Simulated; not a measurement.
Someone meant to run B3LYP/STO-3G run with an electronic-structure code on H12CuN4, charge +2, doublet (typed; the unrestricted solution is spin-contaminated), geometry from GFN2-xTB (such geometries of metal compounds can be far from the true shape).

Here is a job for the program.
Input:
```yaml
crystal:
  periodic: [false, false, false]
  atoms:
    - {symbol: Cu, position_ang: [0.00000000, 0.00000000, -0.00000000]}
    - {symbol: N, position_ang: [-1.21879856, 1.65081114, 0.20536415]}
    - {symbol: H, position_ang: [-0.75104259, 2.40850537, 0.70391056]}
    - {symbol: H, position_ang: [-2.05819829, 1.43488340, 0.74416680]}
    - {symbol: H, position_ang: [-1.52519388, 2.02608764, -0.69320666]}
    - {symbol: N, position_ang: [-1.65165212, -1.21977902, -0.19237000]}
    - {symbol: H, position_ang: [-2.41148937, -0.75444317, -0.68991860]}
    - {symbol: H, position_ang: [-2.02306123, -1.52181878, 0.70927699]}
    - {symbol: H, position_ang: [-1.43802192, -2.06177843, -0.72802298]}
    - {symbol: N, position_ang: [1.22062809, -1.65070096, 0.19512869]}
    - {symbol: H, position_ang: [1.51880207, -2.02647258, -0.70599727]}
    - {symbol: H, position_ang: [0.75744834, -2.40811959, 0.69834461]}
    - {symbol: H, position_ang: [2.06491483, -1.43447891, 0.72612108]}
    - {symbol: N, position_ang: [1.64982259, 1.21966884, -0.20812284]}
    - {symbol: H, position_ang: [1.43130538, 2.06137394, -0.74226490]}
    - {symbol: H, position_ang: [2.40508362, 0.75405739, -0.71233656]}
    - {symbol: H, position_ang: [2.02945304, 1.52220372, 0.68992694]}
basis:
  gaussian:
    orbitals: STO-3G
hamiltonian:
  xc: b3yp
total_charge: 2
magnetization: {spin_polarized: true, initial_magnetization: 1}
```

Output, abridged:

```
Error: YAML parse error: error: line 25 column 7: hamiltonian.xc: unknown variant `b3yp`, expected one of `lda`, `lda-pw`, `pw92`, `pbe`, `pbesol`, `rpbe`, `revpbe`, `blyp`, `pbe0`, `revpbe0`, `b3lyp`, `b3lyp5`, `hse06`, `wpbeh`, `hiss`, `lc_wpbe`, `cam_b3lyp`, `hf`, `r2scan`, `r2scanh`, `r2scan0`, `r2scan50`
  --> <input>:25:7
   |
23 |     orbitals: STO-3G
24 | hamiltonian:
25 |   xc: b3yp
   |       ^ hamiltonian.xc: unknown variant `b3yp`, expected one of `lda`, `lda-pw`, `pw92`, `pbe`, `pbesol`, `rpbe`, `revpbe`, `blyp`, `pbe0`, `revpbe0`, `b3lyp`, `b3lyp5`, `hse06`, `wpbeh`, `hiss`, `lc_wpbe`, `cam_b3lyp`, `hf`, `r2scan`, `r2scanh`, `r2scan0`, `r2scan50`
26 | total_charge: 2
27 | magnetization: {spin_polarized: true, initial_magnetization: 1}
   |
```

Task: Diagnose this run.

Result: The functional is misspelt as b3yp. The program stops before any SCF cycle: `Error: YAML parse error: error: line 25 column 7: hamiltonian.xc: unknown variant 'b3yp', expected one of 'lda', 'lda-pw', 'pw92', 'pbe', 'pbesol', 'rpbe', 'revpbe', 'blyp', 'pbe0', 'revpbe0', 'b3lyp', 'b3lyp5', 'hse06', 'wpbeh', 'hiss', 'lc_wpbe', 'cam_b3lyp'`. Mend: type b3lyp.
Input:
```diff
 hamiltonian:
-  xc: b3yp
+  xc: b3lyp
 total_charge: 2
```
The mended run converges to -1844.60244 Eh.
